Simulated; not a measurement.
`[NH2][Al]([Cl])[Cl]` + `N=C=O` → `O=C=[N][Al]([Cl])[Cl]` + NH₃  (ligand exchange at the Al–N bond)

Calculated with an electronic-structure code (gas phase, PBE0-D4/def2-TZVP geometries, no zero-point term in ΔE). CCSD(T)/CBS is the MP2 limit (def2-TZVPP, def2-QZVPP) plus CCSD(T) − MP2 in def2-TZVPP, frozen cores. This one scheme is used for every species. Functionals use def2-TZVPP. HSE06 is defined as in plane-wave codes. Each species was taken in one conformer, which may not be the lowest.

`[NH2][Al]([Cl])[Cl]`:

Cartesian coordinates in Å:
```
N 0.744 -0.593 0.398
Al -0.516 0.411 -0.276
Cl -2.199 -0.463 -1.134
Cl -0.337 2.485 -0.223
H 0.725 -1.599 0.407
H 1.583 -0.241 0.827
```

`N=C=O`:

Cartesian coordinates in Å:
```
N 0.471 -0.443 -0.411
C -0.463 0.096 0.135
O -1.441 0.518 0.595
H 1.433 -0.171 -0.319
```

`O=C=[N][Al]([Cl])[Cl]`:

Cartesian coordinates in Å:
```
O -0.052 1.685 -2.458
C -0.031 1.029 -1.499
N -0.011 0.354 -0.511
Al 0.019 -0.634 0.924
Cl 0.177 0.258 2.784
Cl -0.102 -2.692 0.761
```

NH₃:

```xyz
4

N     0.070    0.157   -0.224
H     0.758   -0.563   -0.040
H    -0.008    0.715    0.617
H    -0.820   -0.309   -0.354
```

| level | ΔE (kJ/mol) |
| --- | --- |
| r2SCAN-D4 | -40.6 |
| PBE-QIDH | -44.7 |
| HSE06 | -40.8 |
| CCSD(T)/def2-TZVPP | -44.0 |

**Question.** What does CCSD(T)/CBS give? (An estimate is asked.)

**Answer.** Computed: -43.1 kJ/mol. The listed levels differ from it by 2.5, -1.6, 2.3, -0.9 kJ/mol.

Largest T1 diagnostic among the species: 0.018.

At CCSD(T), def2-SVP lies −7.3 kJ/mol from the extrapolated value and def2-TZVPP −0.9 kJ/mol. Leaving LDA and LC-ωPBE aside and taking each functional with its dispersion term where it has one, the values, not all of them listed here, spread over 11.3 kJ/mol, from BHLYP-D4 to PBE-D4. LDA lies +4.6 kJ/mol from PBE without D4. In def2-TZVPP, CCSD(T) changes the Hartree–Fock value by +10.6 kJ/mol (the triples alone add +1.4 kJ/mol) and MP2 changes it by +9.0 kJ/mol.

CCSD(T)/CBS has its own doubt, a few kJ/mol and more with outer-core shells, so smaller differences from it don't rank the levels.

Wall-clock times of runs on species here (4 to 6 atoms): CCSD(T)/def2-SVP single point (4 runs), 0.51 to 2 s each; PBE-D4/def2-TZVPP single point (4 runs), 1.1 to 2.6 s each; BHLYP-D4/def2-TZVPP single point (4 runs), 0.97 to 3.4 s each; MP2/def2-QZVPP single point (2 runs), 8.5 to 14 s each; PBE0-D4/def2-TZVP relaxation (4 runs), 2.4 to 23 s each; PBE0-D4/def2-TZVP vibrational analysis (4 runs), 7.5 to 69 s each. They ran on 2 to 4 threads of AMD EPYC 7R13 or Arm Neoverse V2 (where recorded). Some hosts were shared, so the times are rough. The program was a development build.
